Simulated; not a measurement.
The berkelium ion Bk71+, configuration [Ar] 3d8.

All-electron calculation, scalar-relativistic Kohn-Sham, PBEsol, spin-polarised, spherical densities, finite nucleus; open shells are filled with parallel spins first (spin-orbit coupling, left out, can overturn this in heavy ions); Fermi nuclear charge, rms radius 5.82 fm (estimated from 0.836 A^(1/3) + 0.57 fm). Program: a radial shooting solver on a logarithmic mesh with Libxc functionals.

Energy parts (hartree):
| part | energy |
|---|---|
| total | -26939.0162 |
| kinetic | 33267.5181 |
| electron-nucleus | -63377.8306 |
| Hartree | 3486.4963 |
| exchange-correlation | -315.1999 |

Orbitals (lengths in bohr, moments of r in powers of bohr; <r^-3> diverges for s and p1/2):
| orbital | occ. | eigenvalue (hartree) | <r^2> | <r^-3> | <1/r> | <r^4> |
|---|---|---|---|---|---|---|
| 1s up | 1 | -5041.128 | 0.0002247 | - | 135.2 | 1.471e-07 |
| 1s down | 1 | -5041.119 | 0.0002247 | - | 135.2 | 1.470e-07 |
| 2s up | 1 | -1111.530 | 0.003312 | - | 32.02 | 0.00001930 |
| 2s down | 1 | -1111.119 | 0.003310 | - | 32.03 | 0.00001928 |
| 2p up | 3 | -940.4684 | 0.003039 | 60140 | 25.94 | 0.00001843 |
| 2p down | 3 | -940.1040 | 0.003037 | 60190 | 25.95 | 0.00001841 |
| 3s up | 1 | -410.0487 | 0.02022 | - | 12.10 | 0.0006089 |
| 3s down | 1 | -409.5255 | 0.02024 | - | 12.09 | 0.0006101 |
| 3p up | 3 | -362.1408 | 0.02169 | 16030 | 10.41 | 0.0007224 |
| 3p down | 3 | -361.6401 | 0.02172 | 16000 | 10.41 | 0.0007242 |
| 3d up | 5 | -326.9031 | 0.01770 | 1715 | 9.600 | 0.0005265 |
| 3d down | 3 | -326.2833 | 0.01773 | 1713 | 9.594 | 0.0005286 |

The highest occupied level is 3d down at -8878.6 eV. Summed over all electrons, <r^2> = 0.3377 bohr^2, which gives a Langevin (diamagnetic) susceptibility term of -0.267 x 10^-6 cm^3/mol. For comparison, the ionisation energy in NIST's Atomic Spectra Database is 8850 eV (theoretical). In exact Kohn-Sham theory the highest level is minus the ionisation energy, but local and semilocal functionals leave it too shallow, through self-interaction and a potential that decays too fast; potentials with the right tail come closer.

Run time: the calculation behind this took 0.14 s of wall time on one thread (processor not recorded).
